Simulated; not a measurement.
Reactions of `CB(F)C=O`.

Isolated molecules relaxed with PBE0-D4/def2-TZVP; ΔE leaves out vibrations. CCSD(T)/CBS adds triple-zeta CCSD(T) − MP2 to the extrapolated MP2 energy (def2 sets, frozen cores). This one scheme is used for every species. DFT in def2-TZVPP. Each species was taken in one conformer, which may not be the lowest. Close contacts that the SMILES don't draw, and that count in the energies: S···B 2.43 Å in `CB(F)C(O)S`.

```json
{"reaction": "`CB(F)C=O` + silanol → `CB(F)O[SiH3]` + `C=O`", "CCSD(T)/CBS(def2) (eV)": "-1.67"}
{"reaction": "`CB(F)C=O` + H₂ → `CBC=O` + H–F", "CCSD(T)/CBS(def2) (eV)": "1.22"}
{"reaction": "`CB(F)C=O` + H₂ → `CBF` + `C=O`", "CCSD(T)/CBS(def2) (eV)": "-0.33"}
{"reaction": "`CB(F)C=O` + `OC(F)BCl` → `CB(F)BCl` + `O=CC(O)F`", "CCSD(T)/CBS(def2) (eV)": "0.03"}
{"reaction": "`CB(F)C=O` + `CCC(O)S` → `CB(F)C(O)S` + `CCC=O`", "CCSD(T)/CBS(def2) (eV)": "?"}
```

Question: Fill in the missing values. (Estimate.)

Answer: the program gave: `CB(F)C=O` + `CCC(O)S` → `CB(F)C(O)S` + `CCC=O`: -0.35 eV.

Largest T1 diagnostic: 0.016, for `CBC=O`.

Wall times of runs on species here (2 to 13 atoms): PBE0-D4/def2-TZVPP single point (14 runs), 0.05 to 7 s each; CCSD(T)/def2-TZVPP single point (14 runs), 0.1 s to 4.4 min each. They ran on 2 to 4 threads of various AMD EPYC, Arm Neoverse and Intel Xeon processors (where recorded). Some hosts were shared, and the program was a development build.
